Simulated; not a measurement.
Reaction (hydrogenolysis of the Al–S bond): `C[S][Al]([OH])[SiH3]` + H₂ → `[OH][AlH][SiH3]` + CH₃SH

Gas-phase electronic energies from the program, PBE0-D4/def2-TZVP geometries. CCSD(T)/CBS adds triple-zeta CCSD(T) − MP2 to the extrapolated MP2 energy (def2 sets, frozen cores). This one scheme is used for every species. Functionals use def2-TZVPP. B3LYP here is the variant with VWN-RPA as its local correlation; programs differ in this. Each species was taken in one conformer, which may not be the lowest.

**Question.** Is it downhill or uphill in electronic energy at CCSD(T)/CBS, and by how much? (Best estimate.)

**Answer.** The program gave: Uphill: ΔE = +97.6 kJ/mol.

**Question.** What do these levels give: PBE-D4, r2SCAN-D4, B3LYP-D4, B2PLYP, PBE, r2SCAN, PBE0, HF/def2-TZVPP, CCSD(T)/def2-TZVPP, HF/CBS(def2), MP2/CBS(def2), CCSD/CBS(def2)? (Estimate.)

**Answer.** The calculation gave: PBE-D4 99.5, r2SCAN-D4 102.3, B3LYP-D4 94.4, B2PLYP 88.9, PBE 90.9, r2SCAN 99.7, PBE0 89.0, HF/def2-TZVPP 67.8, CCSD(T)/def2-TZVPP 93.1, HF/CBS(def2) 66.8, MP2/CBS(def2) 107.4, CCSD/CBS(def2) 91.0 kJ/mol.

Largest T1 diagnostic among the species: 0.014.

In def2-TZVPP, CCSD(T) changes the Hartree–Fock value by +25.4 kJ/mol (the triples alone add +6.6 kJ/mol) and MP2 changes it by +35.2 kJ/mol. The D4 term adds +13.8 kJ/mol with B3LYP and +7.9 kJ/mol with PBE0; it sums over pairs of atoms, weighted by their polarisabilities, and B3LYP, whose exchange is more repulsive, gets the larger term.

Wall times of runs on species here (2 to 12 atoms): PBE-D4/def2-TZVPP single point (4 runs), 0.1 to 2.9 s each; PBE0-D4/def2-TZVPP single point (4 runs), 0.05 to 4 s each; PBE0-D4/def2-TZVP vibrational analysis (3 runs), 0.15 to 72 s each; CCSD(T)/def2-TZVPP single point (4 runs), 0.1 s to 3.1 min each. They ran on 2 to 4 threads of various Arm Neoverse and Intel Xeon processors (where recorded). Some hosts were shared with other jobs. The program was a development build.
